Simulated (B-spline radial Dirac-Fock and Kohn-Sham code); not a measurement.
## Cm 5p1/2: cross section and angular parameters

System: the free curium atom, [Rn] 5f7 6d1 7s2; threshold 313.0 eV (tabulated edge). These are calculated numbers from a radial atomic solver; the model is Dirac-Hartree-Slater photoionisation with a Latter tail; cross sections with all multipoles, angular parameters from the dipole term and its interference with E2.

For linearly polarised light dσ/dΩ = σ/(4π) [1 + β P₂(cos θ) + (δ + γ cos²θ) sin θ cos φ], with θ from the polarisation vector and φ the angle between the beam and the projection of the electron momentum on the plane normal to the polarisation.

```
hν (eV)  σ (kb)       β      γ       δ
    400    57.5   0.746  0.530  -0.018
    527    28.9  -0.001  0.016   0.061
    748    17.5   0.196  0.149   0.068
    822       ?       ?      ?       ?
   1000    13.4   0.696  0.493   0.036
 1253.6    11.0   1.027  0.657   0.014
   1430    9.59   1.179  0.695   0.003
   1530    8.93   1.246  0.697  -0.001
   1860    7.21   1.406  0.651  -0.009
   2290    5.72   1.528  0.544  -0.013
   3960    2.77   1.690  0.173  -0.015
   5200    1.83   1.715  0.044  -0.014
 5414.7    1.72   1.717  0.032  -0.014
   5520    1.67   1.718  0.027  -0.014
   6000    1.46   1.719  0.011  -0.014
   6370    1.32   1.718  0.006  -0.014
   7980   0.896   1.709  0.035  -0.013
   8660   0.774   1.703  0.065  -0.013
  10400   0.552   1.685  0.172  -0.011
  12000   0.419   1.667  0.292  -0.009
  13300   0.342   1.652  0.397  -0.007
  15000   0.269   1.633  0.540  -0.004
```

Problem. Give the values at 822 eV.

Solution. σ = 15.9 kb, β = 0.356, γ = 0.267, δ = 0.058.
